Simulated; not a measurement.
The vanadium ion V4+, configuration [Ar] 3d1.

Method: scalar-relativistic Kohn-Sham, SCAN, spin-polarised, spherical densities, finite nucleus; open shells are filled with parallel spins first; meta-GGA in the generalised Kohn-Sham scheme; Fermi nuclear charge, rms radius 3.6002 fm; computed with a radial shooting solver on a logarithmic mesh with Libxc functionals.

Energy parts (eV):
part                      energy
total                 -25736.465
kinetic                25979.616
electron-nucleus      -60198.994
Hartree                 9679.098
exchange-correlation   -1196.186

Orbitals (lengths in bohr, moments of r in powers of bohr; <r^-3> diverges for s and p1/2; r(max) is where P^2 peaks):
| orbital | occ. | eigenvalue (eV) | <r^2> | r(max) | <r^-3> | <1/r> |
|---|---|---|---|---|---|---|
| 1s down | 1 | -5441.811 | 0.005942 | 0.04350 | - | 22.83 |
| 1s up | 1 | -5441.801 | 0.005942 | 0.04350 | - | 22.83 |
| 2s up | 1 | -668.1078 | 0.1117 | 0.2552 | - | 4.817 |
| 2s down | 1 | -667.4294 | 0.1115 | 0.2551 | - | 4.821 |
| 2p up | 3 | -565.8667 | 0.09237 | 0.2083 | 311.0 | 4.703 |
| 2p down | 3 | -565.3643 | 0.09216 | 0.2082 | 311.5 | 4.707 |
| 3s up | 1 | -126.5386 | 0.9738 | 0.8101 | - | 1.524 |
| 3s down | 1 | -124.7917 | 0.9781 | 0.8103 | - | 1.520 |
| 3p up | 3 | -98.3890 | 1.090 | 0.8300 | 39.82 | 1.409 |
| 3p down | 3 | -96.6973 | 1.094 | 0.8308 | 39.55 | 1.405 |
| 3d up | 1 | -55.2769 | 1.406 | 0.8211 | 3.718 | 1.166 |

The highest occupied level is 3d up at -55.277 eV. For comparison, the ionisation energy in NIST's Atomic Spectra Database is 65.282 eV (measured). In exact Kohn-Sham theory the highest level is minus the ionisation energy, but local and semilocal functionals leave it too shallow, through self-interaction and a potential that decays too fast; potentials with the right tail come closer. The spin density at the nucleus is -0.2782 e/bohr^3 (1s 0.0054, 2s -0.6343, 3s 0.3507). The electron density at the nucleus is 9935 e/bohr^3 (large components only). The density falls to 0.001 e/bohr^3 at r = 2.52 bohr. Summed over all electrons, <r^2> = 10.70 bohr^2, which gives a Langevin (diamagnetic) susceptibility term of -8.47 x 10^-6 cm^3/mol.

Empty levels of this run are not shown, since the potential may be unsettled where no density lies.

The run behind this took 0.18 s (wall time) on one thread (processor not recorded).
